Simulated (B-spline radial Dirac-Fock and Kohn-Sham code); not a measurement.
# 3p3/2 emission of Bh⁷⁺

System: bohrium as Bh⁷⁺, 1s2 2s2 2p6 3s2 3p6 3d10 4s2 4p6 4d10 4f14 5s2 5p6 5d10 5f14 6s2 6p6 (predicted ground configuration).

The computed values come from a B-spline atomic structure program: a relativistic independent-particle model: LDA orbitals of the hole state, radiative multipoles to third order, Auger rates from the Coulomb interaction with a continuum orbital, Dirac-Fock energies.

```csv
line,multipole,energy (eV),width (meV),share (%)
M3-M4,E1,735.0,0.220,0.0637
M3-M5,E1,1091.9,7.11,2.06
M3-N1,E1,3991.3,57.8,16.7
M3-N2,E2,4221.3,0.229,0.0661
M3-N3,E2,4783.3,0.203,0.0587
M3-N4,E1,5139.1,24.8,7.17
Mγ,E1,5234.3,177,51.2
M3-N6,E2,5703.3,0.620,0.179
M3-N7,E2,5730.0,3.71,1.07
M3-O1,E1,5897.7,15.9,4.59
M3-O2,E2,5998.2,0.0568,0.0164
M3-O3,E2,6150.0,0.0644,0.0186
M3-O4,E1,6297.7,6.40,1.85
M3-O5,E1,6320.1,47.3,13.7
M3-P1,E1,6430.0,3.62,1.05
M3-O6,E2,6492.6,0.0702,0.0203
M3-O7,E2,6496.7,0.431,0.125
```

The listed lines hold 100.0 % of the radiative rate. The radiative width is 0.346 eV in the length form and 0.345 eV in the velocity form; the two differ because the transition energies are not eigenvalue differences of the potential that gave the orbitals.
